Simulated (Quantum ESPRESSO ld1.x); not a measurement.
One sound ld1.x (Quantum ESPRESSO 7.5) input for the cobalt ion Co2+ gives E = -1389.8805 hartree in 27 iterations:

```
 &input
    zed=27.0,
    iswitch=1,
    rel=1,
    lsd=1,
    dft='PZ',
    config='[Ar] 3d7',
    prefix='ld1',
    max_out_wfc=37,
    file_charge='ld1.rho',
 /
```

Changed or added lines, one case at a time, and what came of them:

- config='[Ar] 3d7 1p1': refused. The program stops in el_config with "main/angular quantum number mismatch": l must be smaller than n.
- dft='B3LYP' (without lsd): silently wrong. The run ends normally but computes no exact exchange: ld1.x 7.5 accepts the name and uses a semilocal functional in its place (index line 7 12 9 7 0 0 0). The numbers are not those of the hybrid.
- dft='M06L': refused. The program stops in ld1_setup with "meta-GGA not implemented for LSDA": ld1.x has meta-GGAs only without spin and for rel = 0 or 1.
- config='[Ar] 3d7 5g1': refused. The program stops in el_config with "l not found:G": the config string knows s, p, d and f alone.
- iswitch=5: refused. The program stops in ld1_readin with "wrong iswitch": iswitch takes 1 to 4.
- tr2=1e-30: usable despite the warning. The threshold lies below the rounding noise, so the cycle runs to its limit and warns, but the energy differs from the sound run by less than 1e-5 hartree.
- atom='Co': harmless. atom and zed name the same element, and the result equals that of the sound run.
